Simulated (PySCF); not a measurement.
Here is a job for PySCF on protonated OCS (HOCS⁺), with the O–H bond stretched to twice its relaxed length. The run is a spin-restricted closed shell; no broken-symmetry solution was tried, so the orbital energies and gap are those of this restricted state, not of the relaxed ion.
```python
from pyscf import gto, scf, dft

mol = gto.Mole()
mol.atom = '''
    O    -0.051685    0.007582   -1.622180
    C     0.028890   -0.021204   -0.402282
    S    -0.022332    0.026657    1.103045
    H     1.246585   -0.727471   -2.892992
'''
mol.basis = 'def2-sv(p)'
mol.charge = 1
mol.spin = 0
mol.verbose = 4
mol.build()

mf = dft.RKS(mol)
mf.xc = 'tpss'
mf.kernel()
```

Problem. Give the number of basis functions at the level TPSS/def2-SV(P) run with PySCF.

Solution. 48

Problem. Give the nuclear repulsion energy at the level TPSS/def2-SV(P).

Solution. 84.5919 Eh

Problem. Give the HOMO energy at the level TPSS/def2-SV(P).

Solution. -14.09 eV

Problem. What is the computed HOMO-LUMO gap (TPSS/def2-SV(P))?

Solution. 0.98 eV
